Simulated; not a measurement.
Results of a calculation; reference values are marked as such.
Am IV, configuration [Rn] 5f6.

Code: a radial shooting solver on a logarithmic mesh with Libxc functionals. Model: Dirac Kohn-Sham, PBE, spin-unpolarised, spherical densities, point nucleus; open shells are shared between the two j in proportion to 2j + 1.

Energy parts (hartree):
| part | energy |
|---|---|
| total | -30519.4207 |
| kinetic | 38178.6188 |
| electron-nucleus | -79425.6776 |
| Hartree | 11235.3436 |
| exchange-correlation | -507.7054 |

Orbitals (lengths in bohr, moments of r in powers of bohr; r(max) is where P^2 peaks; r(90%) holds 90 % of the orbital's charge):
| orbital | occ. | eigenvalue (hartree) | r(max) | r(90%) |
|---|---|---|---|---|
| 1s1/2 | 2 | -4607.067 | 0.007638 | 0.0241 |
| 2s1/2 | 2 | -871.7665 | 0.04615 | 0.0852 |
| 2p1/2 | 2 | -841.1710 | 0.03265 | 0.0736 |
| 2p3/2 | 4 | -675.8356 | 0.04199 | 0.0878 |
| 3s1/2 | 2 | -223.0485 | 0.1305 | 0.207 |
| 3p1/2 | 2 | -209.2056 | 0.1206 | 0.199 |
| 3p3/2 | 4 | -170.7825 | 0.1391 | 0.226 |
| 3d3/2 | 4 | -149.2742 | 0.1067 | 0.201 |
| 3d5/2 | 6 | -141.6306 | 0.1115 | 0.209 |
| 4s1/2 | 2 | -58.62700 | 0.2900 | 0.435 |
| 4p1/2 | 2 | -52.34279 | 0.2858 | 0.437 |
| 4p3/2 | 4 | -42.16264 | 0.3212 | 0.489 |
| 4d3/2 | 4 | -32.28419 | 0.3084 | 0.495 |
| 4d5/2 | 6 | -30.43408 | 0.3185 | 0.510 |
| 4f5/2 | 6 | -17.43305 | 0.2688 | 0.512 |
| 4f7/2 | 8 | -16.93760 | 0.2732 | 0.519 |
| 5s1/2 | 2 | -13.95387 | 0.5975 | 0.883 |
| 5p1/2 | 2 | -11.45847 | 0.6130 | 0.923 |
| 5p3/2 | 4 | -8.95381 | 0.6853 | 1.04 |
| 5d3/2 | 4 | -5.31890 | 0.7341 | 1.17 |
| 5d5/2 | 6 | -4.94527 | 0.7573 | 1.21 |
| 5f5/2 | 2.57143 | -1.10352 | 0.9392 | 1.96 |
| 5f7/2 | 3.42857 | -1.05659 | 0.9577 | 2.02 |
| 6s1/2 | 2 | -2.84283 | 1.261 | 1.94 |
| 6p1/2 | 2 | -2.10476 | 1.370 | 2.18 |
| 6p3/2 | 4 | -1.68586 | 1.563 | 2.50 |

The highest occupied level is 5f7/2 at -28.751 eV. The density falls to 0.001 e/bohr^3 at r = 3.50 bohr. For comparison, the ionisation energy in NIST's Atomic Spectra Database is 36.8 eV (semi-empirical). In exact Kohn-Sham theory the highest level is minus the ionisation energy, but local and semilocal functionals leave it too shallow, through self-interaction and a potential that decays too fast; potentials with the right tail come closer.

Beside tabulated values, note that spin-unpolarised runs miss the spin-polarisation part of the exchange energy of open shells.

The run behind this took 0.28 s on one thread (processor not recorded).
